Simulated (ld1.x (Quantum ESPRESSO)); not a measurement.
**polonium: PAW pseudisation with PBEsol, scalar-relativistic reference atom.**

```json
{"Element": "polonium (Po)", "Generator": "ld1.x (Quantum ESPRESSO) 7.5", "Type": "PAW", "Functional": "PBEsol", "Relativity": "scalar-relativistic", "Frozen core": "[Kr] 4d10 4f14", "Valence charge": "24", "Reference configuration": "5s2 5p6 5d10 6s2 6p4", "Partial waves": "5s (bound): rcut 1.05, rcutus 1.15 bohr; 6s (bound): rcut 1.05, rcutus 1.15 bohr; 5p (bound): rcut 1.25, rcutus 1.70 bohr; 6p (bound): rcut 1.25, rcutus 1.70 bohr; 5d (bound): rcut 1.30, rcutus 1.75 bohr; 5d channel at -1.8 Ry: rcut 1.30, rcutus 1.75 bohr", "Local potential": "all-electron potential smoothed inside 1.25 bohr (lloc = -1)", "Core correction": "Bessel-smoothed model core inside 0.90 bohr", "Augmentation charge": "GAUSS, radius 0.95 bohr"}
```

All-electron outer shells of the reference configuration (PBEsol, scalar-relativistic, ld1.x):

```csv
shell,level (eV),outermost node (bohr),outermost maximum (bohr)
4d,-458.73,0.18,0.38
4f,-173.17,–,0.34
5s,-171.91,0.43,0.76
5p,-106.14,0.47,0.83
5d,-33.20,0.50,0.99
6s,-16.97,0.96,1.79
6p,-5.65,1.11,2.30
```

Results:

```
Cutoffs needed                            : 55 Ry and 90 Ry (the cutoffs (Ry, on a coarse ladder) from which the occupation-weighted sum of valence levels, in a spherical-Bessel basis at the reference potential, stays within 10 and 1 mRy of its value at 400 Ry)
Ghost test                                : ghost state, extra bound levels that the all-electron valence spectrum of the same l lacks: d at -97.4 eV; a true bound ghost makes a file unfit for plane-wave use (spherical-Bessel basis up to 400 Ry, 20 bohr box)
Largest excitation error                  : -243 meV (all-electron minus pseudo) for 5s1 5p6 5d10 6s2 6p4, out of 7 test configurations
Lowest eigenvalue of the overlap operator : 0.23 (s channel)
```

Generation and tests took about 11 s on one core of a shared server CPU.
